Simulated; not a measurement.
Charge is removed step by step from the 4p down level of Ra2+, starting from [Ar] 3d10 4s2 4p(up 3, down 3) 4d10 4f14 5s2 5p6 5d10 6s2 6p6. Method: scalar-relativistic Kohn-Sham, r2SCAN, spin-polarised, spherical densities, finite nucleus; meta-GGA in the generalised Kohn-Sham scheme; Fermi nuclear charge, rms radius 5.7211 fm; computed with a radial shooting solver on a logarithmic mesh with Libxc functionals.

[
 {"removed (e)": "0", "E - E(0) (eV)": "0.000", "eigenvalue (eV)": "-912.48", "E minus straight line (eV)": "0.000"},
 {"removed (e)": "0.125", "E - E(0) (eV)": "114.15", "eigenvalue (eV)": "-916.94", "E minus straight line (eV)": "-1.971"},
 {"removed (e)": "0.25", "E - E(0) (eV)": "228.86", "eigenvalue (eV)": "-921.42", "E minus straight line (eV)": "-3.384"},
 {"removed (e)": "0.375", "E - E(0) (eV)": "344.13", "eigenvalue (eV)": "-925.91", "E minus straight line (eV)": "-4.236"},
 {"removed (e)": "0.5", "E - E(0) (eV)": "459.96", "eigenvalue (eV)": "-930.43", "E minus straight line (eV)": "-4.524"},
 {"removed (e)": "0.625", "E - E(0) (eV)": "576.36", "eigenvalue (eV)": "-934.97", "E minus straight line (eV)": "-4.247"},
 {"removed (e)": "0.75", "E - E(0) (eV)": "693.32", "eigenvalue (eV)": "-939.53", "E minus straight line (eV)": "-3.402"},
 {"removed (e)": "0.875", "E - E(0) (eV)": "810.86", "eigenvalue (eV)": "-944.10", "E minus straight line (eV)": "-1.987"},
 {"removed (e)": "1", "E - E(0) (eV)": "928.96", "eigenvalue (eV)": "-948.69", "E minus straight line (eV)": "0.000"}
]

Removing the whole electron costs 928.96 eV by Delta-SCF, against 912.48 eV from minus the eigenvalue at the starting occupation. Slater's transition state (half an electron removed) gives 930.43 eV. Integrating minus the eigenvalue over the occupation (Janak's theorem) gives 930.48 eV. In this scalar-relativistic scheme the density is built from large components alone, so the theorem holds only approximately. The mean slope of the eigenvalue, de/dn, is 36.2 eV per electron.

Run times: 9 timed runs behind this took 0.19 to 0.21 s of wall time each (median 0.2 s), on one thread (processor not recorded).
